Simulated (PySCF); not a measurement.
F₃In (SMILES [F][In]([F])[F]), singlet, geometry from GFN2-xTB (such geometries of metal compounds can be far from the true shape) (core potentials on In).

The PySCF input:
```python
from pyscf import gto, scf, dft

mol = gto.Mole()
mol.atom = '''
    In    0.00000000    0.00000000    0.00000000
    F    -1.67769182   -1.02031088    0.03026648
    F     0.01519865    1.84496979   -0.67264826
    F     1.66249317   -0.82465891    0.64238177
'''
mol.basis = 'def2-svpd'
mol.ecp = {'In': 'def2-svpd'}
mol.verbose = 4
mol.build()

mf = dft.RKS(mol)
mf.xc = 'wb97x_v'
mf.kernel()
```

Question: What does this run give for the total energy, HOMO energy, dipole moment, HOMO-LUMO gap, nuclear repulsion energy, Mulliken (on the basis functions themselves) charges in atom order?

Answer: 
```
Property                                                                                             Value
------------------------------------------------------------------  --------------------------------------
total energy                                                                                  -489.3974 Eh
HOMO energy                                                                                      -13.87 eV
dipole moment                                                                                       0.00 D
HOMO-LUMO gap                                                                                     12.08 eV
nuclear repulsion energy                                                                       190.5900 Eh
Mulliken (on the basis functions themselves) charges in atom order  In1 1.92, F2 -0.64, F3 -0.64, F4 -0.64
```
